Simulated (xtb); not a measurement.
The aim was a calculation of C₆H₁₃O (SMILES C[C](O)CC(C)C), doublet, at a GFN2-xTB geometry with GFN2-xTB with ALPB(water) in xtb.

xtb was given this input:
```
$ xtb mol.xyz --gfn 2 --chrg 0 --uhf 1 --alpb c2 --json

# file mol.xyz
20

C      2.20582675     0.82958064    -0.25488535
C      1.23746100    -0.18415323     0.23702267
O      1.63216918    -1.06245548     1.23123632
C      0.03797988    -0.58907013    -0.53732483
C     -1.13647859     0.40658132    -0.40632096
C     -2.28612142    -0.01360284    -1.31650186
C     -1.59950879     0.48964260     1.04394213
H      1.69488421     1.55194552    -0.88582628
H      3.01370426     0.37941866    -0.85038058
H      2.67500820     1.36583067     0.57402247
H      2.45240173    -0.74759588     1.62503188
H     -0.28734930    -1.56502662    -0.17405392
H      0.28575508    -0.67842582    -1.60275919
H     -0.78437523     1.39583859    -0.71914719
H     -3.11339861     0.68818257    -1.23477795
H     -2.64653767    -1.00181282    -1.03857401
H     -1.96521141    -0.04500273    -2.35564818
H     -0.76836176     0.76705732     1.68769019
H     -2.38905019     1.22979960     1.15481320
H     -1.97977593    -0.47443534     1.37412804
```

What the program printed (banner, timings and long lists left out):

```
   ID    Z sym.   atoms
    1    6 C      1, 2, 4-7
    2    8 O      3
    3    1 H      8-20

           -------------------------------------------------
          |                Calculation Setup                |
           -------------------------------------------------

########################################################################
[ERROR] Program stopped due to fatal error
-2- Could not setup defaults
-1- solv_model_loadInternalParam: solvent: 'c2' is not parametrized
########################################################################
```

Question: Find the mistake and give the fix.

Answer: The solvent name is misspelt. The program stops before any SCF cycle: `-1- solv_model_loadInternalParam: solvent: 'c2' is not parametrized`. Mend: a solvent from the ALPB list, here water as in the mended run.
```diff
-$ xtb mol.xyz --gfn 2 --chrg 0 --uhf 1 --alpb c2 --json
+$ xtb mol.xyz --gfn 2 --chrg 0 --uhf 1 --alpb water --json
```
The mended run converges to -23.48545 Eh.
